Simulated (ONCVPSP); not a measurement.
Cutoff test, niobium (Nb), ONCV

- Element: niobium (Nb)
- Generator: ONCVPSP 4.0.1
- Type: optimised norm-conserving Vanderbilt (ONCV)
- Functional: PBE
- Relativity: scalar-relativistic
- Frozen core: [Ar] 3d10 4s2
- Valence charge: 11
- Reference configuration: 4p6 4d4 5s1
- Partial waves: 5s: rc 3.30 bohr, ncon 3, nbas 7, qcut 2.5 1/bohr, 2 projectors, debl 0.4 Ha; 4p: rc 1.65 bohr, ncon 4, nbas 7, qcut 9.2 1/bohr, 2 projectors, debl 0.7 Ha; 4d: rc 2.40 bohr, ncon 4, nbas 8, qcut 7.1 1/bohr, 2 projectors, debl 3.5 Ha
- Local potential: polynomial inside 1.40 bohr (lpopt 3, dvloc0 0 Ha)
- Core correction: Teter function, fcfact 4.75, rcfact 1.8

In the p channel the program set the typed energies aside and used -1.269, 0.250 Ha.

Task: For each optimised wave give the share of its norm inside rc, the residual kinetic energy above qcut (Ha) and the cutoffs (Ha) for errors of 10, 1, 0.1 and 0.01 mHa per electron.

Result:

| wave | norm inside rc | residual KE | 10 mHa | 1 mHa | 0.1 mHa | 0.01 mHa |
| --- | --- | --- | --- | --- | --- | --- |
| 5s | 0.428 | 4.0e-05 | 1.3 | 2.1 | 2.8 | 8.3 |
| s projector 2 | 0.237 | 1.2e-04 | 1.6 | 2.4 | 3.3 | 7.6 |
| 4p | 0.795 | 1.0e-07 | 14.6 | 23.8 | 29.6 | 34.0 |
| p projector 2 | 0.081 | 4.7e-08 | 7.5 | 21.3 | 28.5 | 33.6 |
| 4d | 0.660 | 1.8e-08 | 11.1 | 14.7 | 17.8 | 20.2 |
| d projector 2 | 0.190 | 1.3e-06 | 14.6 | 18.0 | 20.7 | 23.0 |

The occupied waves need 24 Ha and 30 Ha for 1 and 0.1 mHa. Note: ghosts flagged at negative energy: s at -62.4 eV; no localised positive-energy state flagged. A true bound ghost makes a file unfit for plane-wave use. 1 of 4 tests not solved or not reliable.

Time and hardware: the ONCVPSP run behind this took 4.4 s (wall time) on one thread (processor not recorded).
